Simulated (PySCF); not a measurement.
Input for PySCF:
```python
from pyscf import gto, scf, mcscf
import numpy

mol = gto.M(
    atom='''
N    -1.00724228   -0.99688349    0.98975073
Si   -0.00575575   -0.00780284   -0.00185603
N     0.61312638   -0.82986838   -1.38140093
N    -0.69340431    1.44067650   -0.61299095
F     1.13099764    0.48521643    1.04232761
H    -0.57030209   -1.52959510    1.72318767
H    -1.74182035   -1.53263075    0.56097203
H     1.10035778   -0.28563806   -2.07351480
H     1.07952115   -1.71167109   -1.24793684
H    -1.37833767    1.37042804   -1.34499962
H    -0.97517563    2.13392642    0.05981543
''',
    basis='sto-3g',
    verbose=4,
)

mf = scf.RHF(mol)
mf.kernel()
mc = mcscf.CASSCF(mf, 5, 4)
mc.fix_spin_(ss=0.0)
mc = mc.state_average_([0.5, 0.5])
mc.kernel()
```

What does this run give for the SCF-reference HOMO-LUMO gap, SCF-reference dipole moment, number of basis functions, total energy of the lowest state, SCF-reference HOMO energy?


The SCF-reference HOMO-LUMO gap is 21.48 eV and the SCF-reference dipole moment is 1.54 D. The number of basis functions is 35 and the total energy of the lowest state comes out as -548.4434 Eh. The SCF-reference HOMO energy comes out as -8.52 eV.
